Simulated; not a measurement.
Values are calculated unless marked as measured or tabulated.
I IV, configuration [Kr] 4d9.5 5s2 5p2 4f0.5 (fractional occupations, a model configuration). Level of theory: scalar-relativistic Kohn-Sham, TASK exchange with Perdew-Wang LDA correlation, spin-polarised, spherical densities, finite nucleus; open shells are filled with parallel spins first (spin-orbit coupling, left out, can overturn this in heavy ions); meta-GGA in the generalised Kohn-Sham scheme; Fermi nuclear charge, rms radius 4.75 fm (a radial shooting solver on a logarithmic mesh with Libxc functionals).

Radial electron density D(r) = 4 pi r^2 rho(r):

```
   r/bohr * D(r) (the largest magnitude, 87.7, reaches the edge; | marks zero)
 0.001681 |  *
 0.002243 |    *
 0.002991 |      *
 0.003989 |          *
 0.005278 |                *
  0.00704 |                       *
  0.00939 |                              *
  0.01252 |                                     *
   0.0167 |                                          *
  0.02228 |                                          *
  0.02971 |                                      *
  0.03963 |                                     *
  0.05286 |                                           *
   0.0705 |                                                    *
  0.09328 |                                                      *
   0.1244 |                                            *
   0.1659 |                                       *
   0.2213 |                                             *
   0.2952 |                                         *
   0.3937 |                      *
   0.5251 |              *
   0.7004 |                 *
   0.9341 |            *
    1.246 |     *
    1.662 |  *
    2.199 | *
    2.932 *
    3.911 *
    5.217 *
    6.958 *
```

D(r) has 4 maxima, at r = 0.0191, 0.0841, 0.244, 0.695 bohr, and minima at 0.0372, 0.159, 0.509 bohr, inside which lie 1.99, 11.17, 28.91 electrons.

Time and hardware: the calculation behind this took 0.33 s on one thread (processor not recorded).
